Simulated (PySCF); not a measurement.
Ra(II) with different ligands

Computed with PySCF 2.14.0, BP86, def2-SVP on the ligands, density fitting, scalar-relativistic core potentials, no spin-orbit coupling, vacuum. The metal has CRENBL with ECP78. Each complex is relaxed within the symmetry of a template of the same shape. Distances are means of the shortest metal–ligand contacts, charges and spins Mulliken's; removal energies are rigid, with the ligand's formal charge and no counterpoise, so too large; for an anion taken off a cation in vacuum most of it is the attraction of opposite charges, and multiply charged cations can part far more cheaply with an electron moved from ligand to metal. Ligands: amd formamidinate.

Problem. Order these by the energy to remove one first-named ligand, lowest first.
A. Ra(amd)2
B. Ra(CN)2
C. Ra(SH)2
D. Ra(NO2)2

Solution. B (6.64), C (7.20), D (7.24), A (7.50).

Problem. What else do they give?

Solution. 
```csv
complex,point group,M–first ligand (Å),charge on M (e),dipole (D),HOMO–LUMO gap (eV),removal of one first-named ligand (eV),"strongest infrared band, degenerate modes summed (cm⁻¹)",unstable modes (below −25 cm⁻¹)
Ra(SH)2,"C2, nearly C2v",2.946,0.85,6.94,2.52,7.20,268,0
Ra(amd)2,D2d,2.762,1.02,0.00,3.24,7.50,1586,"0 (lowest -16 cm⁻¹, within noise)"
Ra(NO2)2,D2d,2.740,1.14,0.00,2.42,7.24,–,2 (soft)
Ra(CN)2,C2v,2.732,1.23,9.91,3.62,6.64,–,not given
```

Members with unstable modes aren't minima as they stand: saddle points kept by symmetry or, where the modes are soft, flat surfaces and noise. Moved off a saddle point of the template and relaxed again: Ra(SH)2, Ra(CN)2. One start shape was tried for each, so a minimum needn't be the lowest isomer.

Time and hardware: 16 timed runs behind this (inputs of 5 to 13 atoms) needed 0.9 s to 3 min of wall time each (median 19 s), on 2 to 4 threads of various Arm Neoverse and Intel Xeon processors. The hosts were shared with other jobs, which can slow a run.
